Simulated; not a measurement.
Reaction (formal exchange of groups at a B–C bond): `C#CBF` + `B/C=N/C` → `B/C=N\BF` + `C#CC`

Computed with an electronic-structure code on PBE0-D4/def2-TZVP structures; ΔE is electronic, products minus reactants. CBS: MP2 limit from def2 TZ/QZ plus the TZ coupled-cluster correction, frozen cores. This one scheme is used for every species. Double bonds are as drawn, so ΔE can hold a change between cis and trans. DFT in def2-TZVPP. One conformer a species, not always the lowest. Close contacts that the SMILES don't draw, and that count in the energies: N···B 1.97 Å in `B/C=N\BF`.

CCSD(T)/CBS gives -16.6 kcal/mol.

Question: Another level gave -18.9 kcal/mol. Which?
A. PBE/def2-TZVPP
B. ωB97X-V/def2-TZVPP
C. PBE-QIDH/def2-TZVPP
D. LDA (SPW92)/def2-TZVPP

Answer: C. PBE-QIDH -18.9, ωB97X-V -16.9, LDA (SPW92) -26.1, PBE -20.4 kcal/mol.

Largest T1 diagnostic among the species: 0.016.

In def2-TZVPP, CCSD(T) changes the Hartree–Fock value by −6.4 kcal/mol (the triples alone add −0.9 kcal/mol) and MP2 changes it by −8.6 kcal/mol. From BLYP to BHLYP (50 % exact exchange), in def2-TZVPP and without D4, ΔE moves by +1.5 kcal/mol.

CCSD(T)/CBS has its own doubt, a few kJ/mol and more with outer-core shells, so smaller differences from it don't rank the levels.

Wall-clock times of runs on species here (6 to 10 atoms): PBE0-D4/def2-TZVPP single point (4 runs), 0.75 to 3.1 s each; PBE0-D4/def2-TZVP vibrational analysis (4 runs), 21 s to 2 min each. They ran on 2 to 4 threads of various AMD EPYC and Arm Neoverse processors (where recorded). Some hosts were shared, so the times are rough. The program was a development build.
